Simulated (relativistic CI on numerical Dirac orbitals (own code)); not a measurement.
**Level scheme of Ds98+**

Computed by Dirac-Coulomb-Breit CI, separate exchange-only KLI orbitals for each configuration, model QED (radiative potential, 1s self-energy scaled to tabulated hydrogen-like ionisation energies), unscaled Slater integrals (own radial code, finite nucleus).

CI space (outside the closed core [Ne]): 3s², 3s3p, 3p², 3s3d, 3d², 3p3d, 3p4s, 3s4s, 3d4s, 3s4p, 3s4d, 3s4f, 3s5s, 3s5p, 4s², 3s5d, 3s5f, 3s5g, 3s6s, 3s6p, 3s6d. Levels of other configurations are missing.

```csv
No.,Configuration,Term,J,E (eV),%,Next component (%),Landé g,jj configuration (%)
1,3s²,¹S,0,0.0,99,,,closed (99)
2,3s3p,³P°,0,266.2,100,,,3s 3p1/2 (100)
3,3s3p,³P°,1,294.8,68,32 ¹P°,1.289,3s 3p1/2 (100)
4,3p²,³P,0,630.9,67,33 ¹S,,3p1/2^2 (99)
5,3s3p,³P°,2,3023.9,100,,1.462,3s 3p3/2 (100)
6,3s3p,¹P°,1,3085.5,68,32 ³P°,1.130,3s 3p3/2 (100)
7,3p²,¹D,2,3343.8,41,21 3s3d ³D,1.099,3p1/2 3p3/2 (62)
8,3p²,³P,1,3359.9,98,2 3s3d ³D,1.447,3p1/2 3p3/2 (98)
9,3s3d,³D,1,3376.0,98,2 3p² ³P,0.493,3s 3d3/2 (98)
10,3s3d,³D,2,3415.6,43,24 3p² ¹D,1.098,3s 3d3/2 (62)
11,3p3d,³F°,2,3657.3,75,20 ¹D°,0.727,3p1/2 3d3/2 (100)
12,3p3d,³D°,1,3724.8,50,32 ¹P°,0.802,3p1/2 3d3/2 (100)
13,3s3d,³D,3,3885.3,100,,1.299,3s 3d5/2 (100)
14,3s3d,¹D,2,3913.8,64,36 ³D,1.033,3s 3d5/2 (99)
15,3p3d,³P°,2,4204.8,48,35 ³D°,1.260,3p1/2 3d5/2 (100)
16,3p3d,³F°,3,4211.5,46,32 ¹F°,1.077,3p1/2 3d5/2 (100)
17,3p²,³P,2,6128.5,66,34 ¹D,1.297,3p3/2^2 (100)
18,3p²,¹S,0,6162.3,67,33 ³P,,3p3/2^2 (100)
19,3p3d,³D°,2,6443.3,53,21 ¹D°,1.026,3p3/2 3d3/2 (100)
20,3p3d,³F°,3,6458.1,52,39 ¹F°,1.039,3p3/2 3d3/2 (100)
21,3p3d,³P°,1,6460.1,55,39 ³D°,1.045,3p3/2 3d3/2 (100)
22,3p3d,³P°,0,6460.8,100,,,3p3/2 3d3/2 (100)
23,3d²,³F,2,6776.9,69,27 ¹D,0.758,3d3/2^2 (100)
24,3d²,³P,0,6824.2,63,37 ¹S,,3d3/2^2 (100)
25,3p3d,³F°,4,6934.8,100,,1.218,3p3/2 3d5/2 (100)
26,3p3d,¹D°,2,6953.6,45,43 ³P°,1.188,3p3/2 3d5/2 (100)
27,3p3d,³D°,3,6981.4,69,30 ¹F°,1.199,3p3/2 3d5/2 (100)
28,3p3d,¹P°,1,7003.5,61,28 ³P°,1.060,3p3/2 3d5/2 (100)
29,3d²,³F,3,7280.3,100,,1.051,3d3/2 3d5/2 (100)
30,3d²,³P,2,7299.2,50,25 ¹D,1.139,3d3/2 3d5/2 (100)
31,3d²,¹G,4,7303.1,78,22 ³F,1.023,3d3/2 3d5/2 (100)
32,3d²,³P,1,7310.8,100,,1.471,3d3/2 3d5/2 (100)
33,3d²,³F,4,7797.4,78,22 ¹G,1.163,3d5/2^2 (100)
34,3d²,¹D,2,7816.1,48,45 ³P,1.173,3d5/2^2 (100)
35,3d²,¹S,0,7861.0,63,37 ³P,,3d5/2^2 (100)
36,3s4s,³S,1,8960.0,100,,1.963,3s 4s (100)
37,3s4s,¹S,0,8990.0,100,,,3s 4s (100)
38,3s4p,³P°,0,9096.5,100,,,3s 4p1/2 (100)
39,3s4p,³P°,1,9098.1,67,33 ¹P°,1.295,3s 4p1/2 (100)
40,3p4s,³P°,0,9273.0,100,,,3p1/2 4s (100)
41,3p4s,³P°,1,9275.3,67,33 ¹P°,1.295,3p1/2 4s (100)
42,3s4p,³P°,2,10211.4,100,,1.474,3s 4p3/2 (100)
43,3s4p,¹P°,1,10219.9,67,33 ³P°,1.155,3s 4p3/2 (100)
44,3s4d,³D,1,10340.3,100,,0.488,3s 4d3/2 (100)
45,3s4d,³D,2,10341.1,61,39 ¹D,1.075,3s 4d3/2 (100)
```

Energies count from the lowest computed level; ° marks odd parity. Filled j subshells are mostly left out of the jj labels.

The mean weight of the leading LS term, summed over parents, in these 45 levels is 74 %, and that of the leading jj configuration (from the same eigenvectors) 98 %, so jj coupling describes them better and the LS labels are nominal.

At this charge energies of transitions that change n are usually good to better than 1 %, and those within a shell (Δn = 0) to a few per cent.

LS names give the leading component of a level, which can be under half, so a name can repeat, a term be missing and a line seem to break the LS rules.

Cost: the run behind this took 3.4 s of wall time on one thread (processor not recorded).
